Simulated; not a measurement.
One change: `C=C[SiH](O)I` becomes `C[SiH](O)I`.

PBE0-D4/def2-TZVP geometries, multiplicity 1. Each molecule was computed in one conformer, which needn't be the lowest.

Elements past krypton have def2 core potentials.  Spin–orbit coupling is left out; it splits and shifts lone-pair levels of the heavy atoms by tenths of an eV.

| property | `C=C[SiH](O)I` |
| --- | --- |
| HOMO energy (PBE0/def2-TZVPP) / eV | -7.54 |
| HOMO–LUMO gap (PBE/def2-TZVPP) / eV | 4.47 |
| size of the dipole moment (B3LYP/def2-TZVPP) / D | 1.88 |
| size of the dipole moment (ωB97M-V/def2-TZVPP) / D | 1.97 |
| HOMO–LUMO gap (B3LYP/def2-TZVPP) / eV | 6.11 |
| HOMO energy (B3LYP/def2-TZVPP) / eV | -7.29 |

Question: What does the change do to each property? (Best estimate.)

Answer: The calculation gave: 
```tsv
property	`C[SiH](O)I`	shift
HOMO energy (PBE0/def2-TZVPP) / eV	-7.54	0.00
HOMO–LUMO gap (PBE/def2-TZVPP) / eV	5.55	1.08
size of the dipole moment (B3LYP/def2-TZVPP) / D	1.92	0.04
size of the dipole moment (ωB97M-V/def2-TZVPP) / D	1.97	0.00
HOMO–LUMO gap (B3LYP/def2-TZVPP) / eV	7.08	0.97
HOMO energy (B3LYP/def2-TZVPP) / eV	-7.29	0.00
```

Dipoles are sizes alone; their direction can turn.

B3LYP here is the variant with VWN-RPA as its local correlation; programs differ in this.

Positive LUMOs are unbound, so they and the gaps depend on the basis.

Wall times of runs on species here (9 to 10 atoms): PBE0-D4/def2-TZVPP single point (2 runs), 2.7 to 3 s each; B97M-V/def2-TZVPP single point, 8.5 s; wB97M-V/def2-TZVPP single point (2 runs), 11 s each; PBE0-D4/def2-TZVP relaxation (2 runs), 33 to 45 s each; PBE0-D4/def2-TZVP vibrational analysis, 2.5 min. They ran on 4 threads of Arm Neoverse V1 or Arm Neoverse V2. The hosts were shared, so the times are rough. The program was a development build.
